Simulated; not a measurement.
Task: Neutral plutonium is in [Rn] 5f(5/2: 6, 7/2: 0) 7s2. All-electron calculation, Dirac Kohn-Sham, relativistic LDA (MacDonald-Vosko exchange, VWN5 correlation), spin-unpolarised, spherical densities, finite nucleus; Fermi nuclear charge, rms radius of each element as measured or else 0.836 A^(1/3) + 0.57 fm. Program: a radial shooting solver on a logarithmic mesh with Libxc functionals. Sub-shells are occupied by j as written (lower j first in brackets). One electron is removed from 6p1/2, 5f5/2, 7s1/2, 6p3/2 in turn, with full relaxation. Which removal costs least, and what does each cost?

Result: 7s1/2 6.510 eV; 5f5/2 7.599 eV; 6p3/2 24.414 eV; 6p1/2 34.551 eV. The 7s1/2 electron leaves first.

Time and hardware: 5 timed runs behind this took 0.2 to 4 s of wall time each (median 0.2 s), on one thread (processor not recorded).
